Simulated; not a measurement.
A structure relaxed at r2SCAN-D4/def2-SVP, charge 0, singlet:

```csv
atom,x (Å),y (Å),z (Å)
Cu1,0.135,0.929,0.088
N2,-0.535,-0.652,0.573
C3,-0.967,-1.694,0.874
C4,-1.499,-2.985,1.249
H5,-2.018,-2.914,2.218
H6,-0.688,-3.724,1.339
H7,-2.217,-3.340,0.492
O8,0.752,2.531,-0.319
C9,1.567,2.870,-1.381
H10,2.556,2.353,-1.382
H11,1.796,3.959,-1.367
H12,1.118,2.668,-2.383
```

Task: Give its formula, name or SMILES.

Result: Cu(NCMe)(OMe) (C₃H₆CuNO).

Task: Summarise the bond lengths by kind (pairs closer than 1.2 times the sum of covalent radii, bridged metal pairs left out).

Result: 1 × Cu–N 1.78 Å; 1 × Cu–O 1.76 Å; 1 × C–N 1.17 Å; 1 × C–C 1.45 Å; 1 × C–O 1.38 Å; 6 × C–H 1.10 to 1.12 Å. The metal has 2 neighbours: N 1.78 Å, O 1.76 Å.

The relaxation made no stability test and no search for a lower SCF solution.

Cost: the r2SCAN-D4/def2-SVP relaxation behind this (12 atoms in its input) took 18 s of wall time on 4 threads of Arm Neoverse V2. The host was shared, and the program was a development build.
